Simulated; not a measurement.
Saddle point of C₂H₁₀SSi, closed shell (C₂H₈SSi (C[SiH](C)S) + H₂ → C₂H₈Si (C[SiH2]C) + H₂S; bonds formed: Si1–H7, S2–H6; bonds broken: Si1–S2, H6–H7), PBE0-D4/def2-TZVP structure:

Si1  (-0.316, -0.287, 0.280)
S2  (2.082, 0.628, 0.133)
C3  (-0.277, -0.797, -1.511)
C4  (-0.850, 1.392, 0.872)
H5  (-1.356, -1.221, 0.850)
H6  (1.257, -0.620, 1.152)
H7  (0.603, -1.172, 1.469)
H8  (2.549, -0.348, -0.661)
H9  (-1.293, -1.044, -1.834)
H10  (0.147, -0.018, -2.143)
H11  (0.330, -1.699, -1.626)
H12  (-0.494, 2.177, 0.205)
H13  (-1.940, 1.425, 0.949)
H14  (-0.440, 1.584, 1.867)
(Å)

Energies are electronic, without zero-point energy. Barriers and step energies count from the start structure reached by relaxing down the imaginary mode; all methods use the PBE0-D4 structures, on which another method's saddle can fall below an end. Basis: def2-TZVPP, with def2-QZVPP for the basis limit; cores frozen in the correlated methods. B3LYP uses VWN-RPA correlation. Extrapolation: Hartree–Fock as exp(−7.88 √X), correlation as X^−2.97.

```csv
method,barrier (kJ/mol),step energy (kJ/mol)
SPW92,173.4,37.8
PBE-D4,203.9,43.3
BLYP-D4,?,39.8
r2SCAN-D4,218.2,44.4
B97M-V,226.3,37.0
PBE0-D4,220.3,41.5
B3LYP-D4,233.1,37.6
r2SCAN0-D4,?,42.4
BHLYP-D4,252.4,35.1
CAM-B3LYP-D4,?,32.5
wB97X-V,244.4,37.3
wB97M-V,238.4,39.1
B2PLYP,242.5,36.3
PBE-QIDH,237.0,41.9
RPA on PBE,245.6,31.4
HF,299.8,23.4
MP2,245.2,45.7
CCSD,255.0,32.1
CCSD(T),246.0,36.0
```

(1) Fill in the withheld barriers. (Judge from chemistry; the value comes from the calculation.)

No T1 diagnostic of these runs exceeds 0.012.

## Answers

(1) The calculation gives: CAM-B3LYP-D4 241.5; r2SCAN0-D4 229.0; BLYP-D4 221.1 kJ/mol. Each is the energy of the saddle less that of the start structure, by the same method.

For comparison, the barrier by CCSD(T) at an estimated basis limit (MP2 extrapolated from triple and quadruple zeta, plus CCSD(T) − MP2 in triple zeta) is 242.1 kJ/mol.

For scale, one of the runs: CCSD(T)/def2-TZVPP, 286 basis functions, launched by `dft run in.yaml --threads 8 --pin off --events-out ev --progress --plain --max-ram 19148MiB`. Time: 64 s of wall clock on 8 CPU threads of an Intel Xeon Platinum 8488C; the host was shared. Peak host memory: 8.2 GiB.
